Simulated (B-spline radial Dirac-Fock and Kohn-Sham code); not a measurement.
## How the binding energies of Pu⁺ add up

System: Pu⁺, configuration [Rn] 5f6 7s1; nuclear rms radius 5.8948 fm (A = 244).

Input of the calculation (task.json; shells as n, l, electrons):

```json
{"items": [{
  "Z": 94,
  "q": 1,
  "cfg": [[1, 0, 2], [2, 0, 2], [2, 1, 6], [3, 0, 2], [3, 1, 6], [3, 2, 10], [4, 0, 2], [4, 1, 6], [4, 2, 10], [4, 3, 14], [5, 0, 2], [5, 1, 6], [5, 2, 10], [5, 3, 6], [6, 0, 2], [6, 1, 6], [7, 0, 1]],
  "A": 244,
  "rrms": 5.8948,
  "do": ["binding"]
}]}
```

Run with: `python xray_run.py task.json out`

Model: multi-electron Dirac-Fock with separately optimised hole states, Breit and Lamb-shift corrections added in first order. Program: an atomic code on a B-spline grid. Correlation energy is missing from these numbers. Energies are counted from the vacuum level. Subshells whose hole state is unreliable or did not converge are left out.

All terms are in eV, carry their sign (relaxation lowers the binding energy) and add up to the binding energy; ⟨r⟩ is the mean radius of the orbital in the initial state.

```
subshell  −ε (Koopmans)  relaxation    Breit      QED  binding energy  ⟨r⟩ (bohr)
       K       122693.2     -108.42  -517.38  -276.68        121790.7       0.013
      L1        23299.8      -65.79   -64.88   -46.41         23122.7       0.055
      L2        22459.2      -71.74  -107.42    -4.10         22276.0       0.044
      L3        18193.4      -65.26   -56.39    -6.16         18065.5       0.055
      M1         6012.3      -38.36   -12.93   -10.91          5950.1       0.142
      M2         5630.1      -40.01   -21.82    -1.29          5567.0       0.134
      M3         4631.8      -36.42   -10.66    -1.67          4583.0       0.152
      M4         4032.3      -40.21    -9.50     0.75          3983.3       0.131
      M5         3833.6      -39.04    -6.26     0.26          3788.6       0.137
      N1         1600.8      -19.03    -2.99    -2.91          1575.9       0.309
      N2         1426.1      -19.21    -5.16    -0.28          1401.5       0.307
      N3         1159.8      -17.30    -2.15    -0.39          1139.9       0.343
      N4          881.4      -17.63    -1.60     0.22           862.4       0.339
      N5          832.4      -17.07    -0.82     0.10           814.6       0.350
      N6          465.4      -17.98    -0.03     0.21           447.6       0.337
      N7          452.6      -17.68     0.31     0.16           435.4       0.343
      O1          376.6       -8.68    -0.66    -0.72           366.5       0.644
      O2          305.3       -8.31    -1.12    -0.04           295.8       0.669
      O3          241.1       -7.25    -0.38    -0.07           233.4       0.745
      O4          133.5       -6.31    -0.19     0.06           127.1       0.832
      O5          123.7       -5.97    -0.04     0.04           117.7       0.860
    O6,7          13.53       -2.91     0.09     0.03           10.73       1.395
      P2          42.45       -1.87    -0.18     0.00           40.40       1.604
      P3          31.52       -1.33    -0.05     0.00           30.14       1.851
      Q1          10.74       -0.06    -0.01    -0.01           10.65       4.006
```

For the deepest level, K (1s), the Breit terms make up -0.425 % of the binding energy, QED -0.227 % and orbital relaxation -0.089 %.

Spin-orbit splittings: 2p 4210.4 eV, 3p 983.9 eV, 3d 194.7 eV, 4p 261.6 eV, 4d 47.78 eV, 4f 12.24 eV, 5p 62.47 eV, 5d 9.38 eV.

Going to the tabulated ground configuration of the next ion removes an electron from Q1 (7s), computed at 10.65 eV. NIST lists 11.5 ± 0.4 eV as the ionisation energy of this species (semi-empirical), +0.85 eV from the computed value. Where a p, d or f shell is open in either ion the computed value averages over both j values and all terms, while the table refers to the lowest levels; that difference holds spin-orbit splitting (largest in heavy or highly charged ions), term energies where several electrons share open shells, and correlation, and it can reach 10 % or more.
